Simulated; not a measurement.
Input for the program:
Input:
```yaml
crystal:
  periodic: [false, false, false]
  atoms:
    - {symbol: P, position_ang: [0.00000000, 0.00000000, 0.00000000]}
basis:
  gaussian:
    orbitals: cc-pVQZ
total_charge: -1
magnetization: {spin_polarized: true, initial_magnetization: 2}
correlation: {method: mp2}
```

Estimate the SCF-reference <S^2> that the program with MP2/cc-pVQZ returns for this input.

2.014

What is the computed number of basis functions (MP2/cc-pVQZ)?

59

What MP2 correlation energy does MP2/cc-pVQZ give?

-0.1177 Eh

A gas-phase anion may not be bound at this level; its values then depend on the basis.
